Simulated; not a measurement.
Reactions of `CO[SiH](N)F`.

Calculated with an electronic-structure code (gas phase, PBE0-D4/def2-TZVP geometries, no zero-point term in ΔE). CBS: MP2 limit from def2 TZ/QZ plus the TZ coupled-cluster correction, frozen cores. This one scheme is used for every species. Functionals use def2-TZVPP. B3LYP here is the variant with VWN-RPA as its local correlation; programs differ in this. No spin–orbit coupling; open shells (•) take unrestricted orbitals. Elements past krypton have def2 core potentials. For Cd, Ge, Se outer-core shells are correlated without core-valence functions, which leaves a few kJ/mol of doubt a bond. Scalar relativity is left out up to krypton. Each species was taken in one conformer, which may not be the lowest.

```json
{"reaction": "`CO[SiH](N)F` + CH₃SH → `CS[SiH](N)F` + CH₃OH", "B2PLYP (kcal/mol)": "13.1", "B3LYP-D4 (kcal/mol)": "12.1", "MP2/CBS(def2) (kcal/mol)": "11.0", "ωB97M-V (kcal/mol)": "12.0", "CCSD(T)/CBS(def2) (kcal/mol)": "11.8"}
{"reaction": "`CO[SiH](N)F` + `C=C[Si](O)(O)O` → `C=C[SiH](F)OC` + `N[Si](O)(O)O`", "B2PLYP (kcal/mol)": "0.6", "B3LYP-D4 (kcal/mol)": "0.5", "MP2/CBS(def2) (kcal/mol)": "0.2", "ωB97M-V (kcal/mol)": "0.4", "CCSD(T)/CBS(def2) (kcal/mol)": "0.2"}
{"reaction": "`CO[SiH](N)F` + `[SH][Cd][Cl]` → `C[S][Cd][Cl]` + `N[SiH](O)F`", "B2PLYP (kcal/mol)": "-7.1", "B3LYP-D4 (kcal/mol)": "-6.7", "MP2/CBS(def2) (kcal/mol)": "-9.7", "ωB97M-V (kcal/mol)": "-6.8", "CCSD(T)/CBS(def2) (kcal/mol)": "-7.9"}
{"reaction": "`CO[SiH](N)F` + `[CH3][GeH]([SH])[Cl]` → `C[S][GeH]([CH3])[Cl]` + `N[SiH](O)F`", "B2PLYP (kcal/mol)": "-8.3", "B3LYP-D4 (kcal/mol)": "-7.9", "MP2/CBS(def2) (kcal/mol)": "-11.5", "ωB97M-V (kcal/mol)": "-8.5", "CCSD(T)/CBS(def2) (kcal/mol)": "-9.8"}
{"reaction": "`CO[SiH](N)F` + `CC1=CC1C` → `CO[Si](C)(N)F` + `CC1=CC1`", "B2PLYP (kcal/mol)": "-10.4", "B3LYP-D4 (kcal/mol)": "-10.9", "MP2/CBS(def2) (kcal/mol)": "-10.3", "ωB97M-V (kcal/mol)": "-11.4", "CCSD(T)/CBS(def2) (kcal/mol)": "-10.6"}
{"reaction": "`CO[SiH](N)F` + H₂Se → `CO[SiH](F)[SeH]` + NH₃", "B2PLYP (kcal/mol)": "3.3", "B3LYP-D4 (kcal/mol)": "2.6", "MP2/CBS(def2) (kcal/mol)": "0.8", "ωB97M-V (kcal/mol)": "3.0", "CCSD(T)/CBS(def2) (kcal/mol)": "1.8"}
{"reaction": "`CO[SiH](N)F` + CH₃OH → `CO[SiH](F)OC` + NH₃", "B2PLYP (kcal/mol)": "-11.8", "B3LYP-D4 (kcal/mol)": "-12.0", "MP2/CBS(def2) (kcal/mol)": "-11.7", "ωB97M-V (kcal/mol)": "-11.4", "CCSD(T)/CBS(def2) (kcal/mol)": "-11.8"}
{"reaction": "`CO[SiH](N)F` + `[CH3]`• → `CO[Si](N)F`• + CH₄", "B2PLYP (kcal/mol)": "-10.4", "B3LYP-D4 (kcal/mol)": "-11.2", "MP2/CBS(def2) (kcal/mol)": "-11.5", "ωB97M-V (kcal/mol)": "-9.3", "CCSD(T)/CBS(def2) (kcal/mol)": "-9.5"}
{"reaction": "`CO[SiH](N)F` + CH₃NH₂ → `CN[SiH](F)OC` + NH₃", "B2PLYP (kcal/mol)": "-0.2", "B3LYP-D4 (kcal/mol)": "-0.9", "MP2/CBS(def2) (kcal/mol)": "-0.8", "ωB97M-V (kcal/mol)": "-0.5", "CCSD(T)/CBS(def2) (kcal/mol)": "-0.7"}
{"reaction": "`CO[SiH](N)F` + `FC1=CCC1` → `CO[SiH2]N` + `FC1=CC(F)C1`", "B2PLYP (kcal/mol)": "54.9", "B3LYP-D4 (kcal/mol)": "53.5", "MP2/CBS(def2) (kcal/mol)": "58.1", "ωB97M-V (kcal/mol)": "53.9", "CCSD(T)/CBS(def2) (kcal/mol)": "55.9"}
```

Largest T1 diagnostic: 0.013, for `CO[Si](N)F`•.

Wall-clock times of runs on species here (3 to 14 atoms): PBE0-D4/def2-TZVPP single point (27 runs), 0.25 to 8.5 s each on 2 to 4 threads, plus one NVIDIA H100 GPU for 5 of the runs; B3LYP-D4/def2-TZVPP single point (27 runs), 0.4 to 11 s each on 2 to 4 threads, plus one NVIDIA H100 GPU for 5 of the runs; B97M-V/def2-TZVPP single point (21 runs), 0.9 to 22 s each on 2 to 4 threads, plus one NVIDIA H100 GPU for 3 of the runs; CCSD(T)/def2-TZVPP single point (27 runs), 0.55 s to 6.3 min each on 2 to 4 threads, plus one NVIDIA H100 GPU for 10 of the runs; PBE0-D4/def2-TZVP relaxation (27 runs), 0.85 to 82 s each on 2 to 4 threads, plus one NVIDIA H100 GPU for 8 of the runs; PBE0-D4/def2-TZVP vibrational analysis (20 runs), 1.7 s to 5 min each on 2 to 4 threads, plus one NVIDIA H100 GPU for 3 of the runs. They ran on various AMD EPYC, Arm Neoverse and Intel Xeon processors (where recorded). Some hosts and some GPUs were shared, so the times are rough. The program was a development build.
